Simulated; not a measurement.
Values are calculated unless marked as measured or tabulated.
Question: The mean radii <r> (bohr) of the occupied orbitals of an atom or ion are listed with their occupations. Level of theory: non-relativistic Kohn-Sham, LB94 model potential, spin-polarised, spherical densities, point nucleus (a radial shooting solver on a logarithmic mesh with Libxc functionals).

orbital  occ.      <r>
1s down     1  0.01779
1s up       1  0.01779
2s up       1  0.07418
2s down     1  0.07411
2p up       3  0.06259
2p down     3  0.06254
3s up       1   0.1779
3s down     1   0.1782
3p up       3   0.1680
3p down     3   0.1682
3d up       4   0.1445

Name the element and its charge. Open shells, if any, are filled with parallel spins first.

Answer: Z = 85, astatine, charge +63: At63+ in [Ar] 3d4. The 1s radius gives Z: for a bare nucleus <r> = 1.5/Z, 0.01765 bohr for Z = 85, and screening makes it slightly larger (0.01779 here). The occupations add up to 22, and the charge is Z minus that.

Timing: the run behind this took 0.2 s (wall time) on one thread (processor not recorded).
